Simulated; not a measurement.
Trial structure: [SnOCl]+, start shape: bent 90.

```xyz
3

Sn     0.1324     0.0000    -0.9970
O      1.4294     0.0000     0.2999
Cl    -1.5617     0.0000     0.6971
```
Charge +1, spin multiplicity 1.

Q: What does the optimisation end at, by PBE/def2-TZVP with def2 ECPs, restricted?

A: After 8 energy evaluations the energy has fallen by 39.5 kcal/mol and the intended bonds are there, in a shape that is linear. The end point (C∞v): minimum.

Final distances Sn1–O2 1.798 Å, Sn1–Cl3 2.230 Å; angles at Sn1 180°.

Bonds are judged by distance (1.2 times the sum of covalent radii, 1.32 for bridging hydrogen, 1.5 where pieces are held stiffly; atoms across a flat four-ring of two O, N, S or halogen bridges, and doubly bridged s-block atoms, are not joined).
